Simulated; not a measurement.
Cm IV, 93 electrons, occupied as [Rn] 5f6.75 7s0.25 (fractional occupations, a model configuration). All-electron calculation, scalar-relativistic Kohn-Sham, r2SCAN, spin-unpolarised, spherical densities, finite nucleus; meta-GGA in the generalised Kohn-Sham scheme; Fermi nuclear charge, rms radius 5.8153 fm. Program: a radial shooting solver on a logarithmic mesh with Libxc functionals.

Radial electron density D(r) = 4 pi r^2 rho(r):

```
   r/bohr * D(r) (the largest magnitude, 187, reaches the edge; | marks zero)
   0.0029 |                         *
 0.003961 |                                *
 0.005412 |                                     *
 0.007393 |                                        *
   0.0101 |                                       *
   0.0138 |                                    *
  0.01885 |                                    *
  0.02575 |                                            *
  0.03518 |                                                      *
  0.04806 |                                                    *
  0.06566 |                                            *
  0.08971 |                                                 *
   0.1226 |                                                    *
   0.1674 |                                     *
   0.2287 |                                    *
   0.3125 |                                    *
   0.4269 |                  *
   0.5832 |            *
   0.7968 |         *
    1.089 |     *
    1.487 |  *
    2.032 |*
    2.775 *
    3.792 *
     5.18 *
    7.077 *
```

D(r) has 4 maxima, at r = 0.00788, 0.0397, 0.112, 0.273 bohr, and minima at 0.0161, 0.0700, 0.195 bohr, inside which lie 1.82, 10.75, 30.07 electrons.

Timing: the calculation behind this took 0.18 s of wall time on one thread (processor not recorded).
